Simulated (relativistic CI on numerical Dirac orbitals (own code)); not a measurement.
**One change at a time: Rn²⁴⁺**

Base calculation: Dirac-Coulomb-Breit CI, KLI orbitals optimised for each configuration, QED by a radiative potential, unscaled Slater integrals.

Configurations in the expansion (outside the closed core [Kr] 4d10): 4f14.5s2, 4f14.5s.5p, 4f14.5s.5d, 4f13.5s2.5p, 4f14.5s.5f, 4f14.5p.5d, 4f14.5s.5g, 4f13.5s2.5d, 4f14.5p2, 4f13.5p3, 4f13.5p2.5d, 4f14.5d2, 4f13.5p.5d2, 4f13.5d3, 4f14.5f2, 4f13.5p.5f2, 4f13.5d.5f2. Double excitations out of closed p, d and f shells are left out; levels of such configurations are missing from the list, as are those of other unlisted configurations, and high levels can miss mixing partners.

The lowest level and the first level of each name with at least 55 % of one term (blank where a level has no safe partner in the second run):

```csv
Level,Base (cm⁻¹),Shift (cm⁻¹)
4f14.5s2 1S_0,0,0
4f14.5s.5p 3P°_0,391852,+1712
4f14.5s.5p 3P°_1,424485,+1716
4f14.5s.5p 3P°_2,752793,+1714
4f14.5s.5p 1P°_1,832281,+1729
4f14.5p2 3P_0,903000,+3242
4f13.5s2.5p 3D_3,1000641,+8013
4f13.5s2.5p 3G_3,1058106,+8013
4f14.5p2 3P_1,1231646,+3255
4f14.5p2 1D_2,1238131,+3281
4f13.5s2.5p 3G_5,1359171,+8021
4f13.5s2.5p 3F_4,1381109,+8021
4f13.5s2.5p 3D_1,1406736,+7988
4f14.5s.5d 3D_1,1488964,+3869
4f14.5s.5d 3D_2,1499709,+3824
4f14.5s.5d 3D_3,1554544,+3840
4f14.5p2 1S_0,1643998,+3260
4f14.5p.5d 3F°_2,1905451,+5059
4f14.5p.5d 3D°_1,1980505,+5050
4f14.5p.5d 3F°_3,2009311,+5063
4f13.5s2.5d 3P°_2,2086305,+10096
4f13.5s2.5d 3P°_1,2149537,+10096
```

At this charge energies of transitions that change n are usually good to better than 1 %, and those within a shell (Δn = 0) to a few per cent.

Task: One thing was changed in a second run, which moved the levels as shown. Which?
A. Breit term removed
B. P86 correlation estimate
C. one mean potential for all configurations
D. configuration mixing switched off
E. QED terms removed

Result: B. P86 correlation estimate. A correlation estimate moves all levels of a configuration together before mixing; mixed levels move by a weighted share.

LS names give the leading component of a level, which can be under half, so a name can repeat, a term be missing and a line seem to break the LS rules.

Two timed runs behind this needed 2.5 s of wall time each, on one thread of Arm Neoverse V2. The hosts were shared with other jobs.
